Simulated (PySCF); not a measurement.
An unknown gives this computed stick spectrum. Theory: PySCF, TDDFT PBE0/def2-SVPD, vertical, gas phase, core orbitals frozen in the response. Geometries: PBE0-D3(BJ)/def2-SVP, one conformer each.

| state | E (eV) | f | main configurations (H = HOMO, L = LUMO) |
| --- | --- | --- | --- |
| S1 | 6.99 | 0.308 | H→L (83%) |
| S2 | 7.26 | 0.046 | H→L+1 (88%) |
| S3 | 7.46 | 0.023 | H→L+2 (80%), H→L+3 (9%) |
| S4 | 7.51 | 0.013 | H-1→L (93%) |
| S5 | 7.79 | 0.0016 | H-3→L (65%), H-4→L (19%) |
| S6 | 7.83 | 0.020 | H→L+3 (49%), H→L+4 (34%) |
| S7 | 7.93 | 0.0052 | H→L+4 (52%), H→L+3 (32%) |
| S8 | 8.13 | 0.034 | H-1→L+1 (77%) |
| S9 | 8.16 | 0.124 | H-2→L (83%) |
| S10 | 8.35 | 0.0026 | H→L+5 (39%), H-1→L+2 (38%) |

Orbital energies (eV): HOMO-3 -9.60, HOMO-2 -9.38, HOMO-1 -8.96, HOMO -7.93, LUMO -0.40, LUMO+1 0.38, LUMO+2 0.60.

Question: Which structure fits? All have the formula C5H8BFO2.
A. `C=C(/C=C\F)CB(O)O`
B. `C=C(/C=C/F)CB(O)O`
C. `C=C[C@@H]1COBO[C@@H]1F`
D. `OB(O)[C@]12C[C@](F)(C1)C2`
E. `F[C@@H]1COB(C2CC2)O1`

Answer: C. Its S1 lies at 6.99 eV; the nearest of the others has S1 at 7.58 eV. S1 is HOMO→LUMO (83%). Löwdin shares by element: HOMO carbon 68% or more, oxygen 6% or more (atoms not listed hold the other 26%); LUMO carbon 68% or more, hydrogen 12% or more (atoms not listed hold the other 20%). At the same level the other candidates give, for their lowest levels:
- `F[C@@H]1COB(C2CC2)O1`: 7.82 eV (f 0.051); 7.98 eV (f 0.010); 8.09 eV (f 0.286); 8.16 eV (f 0.004); 8.20 eV (f 0.007); T1 7.18 eV; HOMO -8.44, LUMO 0.40 eV
- `OB(O)[C@]12C[C@](F)(C1)C2`: 7.58 eV (f 0.004); 7.60 eV (f 0.003); 7.65 eV (f 0.081); 7.77 eV (f 0.004); 7.86 eV (f 0.008); T1 7.50 eV; HOMO -8.80, LUMO -0.48 eV
- `C=C(/C=C\F)CB(O)O`: 5.55 eV (f 0.455); 6.05 eV (f 0.002); 6.51 eV (f 0.019); 6.67 eV (f 0.002); 6.81 eV (f 0.081); T1 3.06 eV; HOMO -6.79, LUMO -1.05 eV
- `C=C(/C=C/F)CB(O)O`: 5.57 eV (f 0.047); 5.64 eV (f 0.474); 6.43 eV (f 0.005); 6.54 eV (f 0.006); 6.69 eV (f 0.007); T1 3.11 eV; HOMO -6.52, LUMO -0.72 eV
Triplets come from the Tamm–Dancoff approximation.


Timing: 5 timed runs behind this (TDDFT PBE0/def2-SVPD; inputs of 17 atoms) took 1.8 to 7.2 min of wall time each (median 2.3 min), on one thread of Arm Neoverse V1 or Arm Neoverse V2. The hosts were shared with other jobs.
